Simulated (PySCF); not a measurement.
A mixed set of molecules.

All values: PBE0/pcSseg-1 (PySCF) at GFN2-xTB geometries, gas phase, one conformer each.

Question: Rank by HOMO energy, highest first.
A. `[SiH2]1[C@H](C1=C)C#CC`
B. `ClC(Cl)C1CCCC1`
C. `C(C=C=C)#C[SiH2]C`
D. `C=CC#CC(=C)[SiH3]`
E. `C=C=CCC#C[SiH3]`
F. `C#C[SiH]1CC=CC1`

Answer: A (-6.41 eV), D (-6.66 eV), C (-6.97 eV), F (-7.11 eV), E (-7.48 eV), B (-8.49 eV).

Question: Rank by HOMO–LUMO gap, highest first.
A. `C1=C[C@]2([C@@H]1C=C2)[SiH3]`
B. `C=C1[SiH2][C@H]1C#CC`
C. `C=C=CCC#C[SiH3]`
D. `C#C[SiH]1CC=CC1`
E. `C1CCCC1C(Cl)Cl`
F. `C=CC#CC(=C)[SiH3]`

Answer: E (8.76 eV), C (7.39 eV), D (7.13 eV), A (6.60 eV), B (5.89 eV), F (5.20 eV).

Question: Rank by the lowest IAO charge on any atom, highest value first.
A. `[SiH3][C@]12C=C[C@H]1C=C2`
B. `C=CC#CC(=C)[SiH3]`
C. `C#C[SiH]1CC=CC1`
D. `C(C=C=C)C#C[SiH3]`
E. `C=C1[SiH2][C@H]1C#CC`
F. `C=C=CC#C[SiH2]C`

Answer: A (-0.238 e), B (-0.286 e), D (-0.373 e), E (-0.432 e), C (-0.550 e), F (-0.715 e).

All values together:

```json
{"SMILES": "C=CC#CC(=C)[SiH3]", "formula": "C6H8Si", "μ (D)": "0.33", "HOMO (eV)": "-6.66", "LUMO (eV)": "-1.46", "lowest IAO charge (e)": "-0.286 (C)", "highest IAO charge (e)": "+0.624 (Si)", "lowest Hirshfeld charge (e)": "-0.080 (C)", "highest Hirshfeld charge (e)": "+0.319 (Si)"}
{"SMILES": "C=C=CCC#C[SiH3]", "formula": "C6H8Si", "μ (D)": "0.99", "HOMO (eV)": "-7.48", "LUMO (eV)": "-0.09", "lowest IAO charge (e)": "-0.373 (C)", "highest IAO charge (e)": "+0.635 (Si)", "lowest Hirshfeld charge (e)": "-0.181 (C)", "highest Hirshfeld charge (e)": "+0.333 (Si)"}
{"SMILES": "ClC(Cl)C1CCCC1", "formula": "C6H10Cl2", "μ (D)": "2.60", "HOMO (eV)": "-8.49", "LUMO (eV)": "0.27", "lowest IAO charge (e)": "-0.271 (C)", "highest IAO charge (e)": "+0.173 (H)", "lowest Hirshfeld charge (e)": "-0.075 (C)", "highest Hirshfeld charge (e)": "+0.048 (H)"}
{"SMILES": "[SiH3][C@]12C=C[C@H]1C=C2", "formula": "C6H8Si", "μ (D)": "0.48", "HOMO (eV)": "-7.02", "LUMO (eV)": "-0.41", "lowest IAO charge (e)": "-0.238 (C)", "highest IAO charge (e)": "+0.601 (Si)", "lowest Hirshfeld charge (e)": "-0.079 (C/H)", "highest Hirshfeld charge (e)": "+0.304 (Si)"}
{"SMILES": "C#C[SiH]1CC=CC1", "formula": "C6H8Si", "μ (D)": "0.17", "HOMO (eV)": "-7.11", "LUMO (eV)": "0.02", "lowest IAO charge (e)": "-0.550 (C)", "highest IAO charge (e)": "+0.914 (Si)", "lowest Hirshfeld charge (e)": "-0.161 (C)", "highest Hirshfeld charge (e)": "+0.395 (Si)"}
{"SMILES": "C=C=CC#C[SiH2]C", "formula": "C6H8Si", "μ (D)": "1.25", "HOMO (eV)": "-6.97", "LUMO (eV)": "-0.95", "lowest IAO charge (e)": "-0.715 (C)", "highest IAO charge (e)": "+0.793 (Si)", "lowest Hirshfeld charge (e)": "-0.209 (C)", "highest Hirshfeld charge (e)": "+0.362 (Si)"}
{"SMILES": "C=C1[SiH2][C@H]1C#CC", "formula": "C6H8Si", "μ (D)": "0.49", "HOMO (eV)": "-6.41", "LUMO (eV)": "-0.52", "lowest IAO charge (e)": "-0.432 (C)", "highest IAO charge (e)": "+0.655 (Si)", "lowest Hirshfeld charge (e)": "-0.107 (C)", "highest Hirshfeld charge (e)": "+0.319 (Si)"}
```

Conformers: `[CH2:1]=[C:2]=[CH:3][CH2:4][C:5]#[C:6][SiH3:7]` with C2–C3–C4–C5 -121°; `[Cl:1][CH:2]([Cl:3])[CH:4]1[CH2:5][CH2:6][CH2:7][CH2:8]1` with Cl1–C2–C4–C5 179°, C2–C4–C5–C6 -157°, C4–C5–C6–C7 42°, C5–C6–C7–C8 -33°, C6–C7–C8–C4 11°.

Cost: 7 timed runs behind this (PBE0/pcSseg-1 NMR shielding; inputs of 15 to 18 atoms) took 19 to 44 s of wall time each (median 28 s), on one thread of various AMD EPYC, Arm Neoverse and Intel Xeon processors (where recorded). Some hosts were shared, so the times are rough.
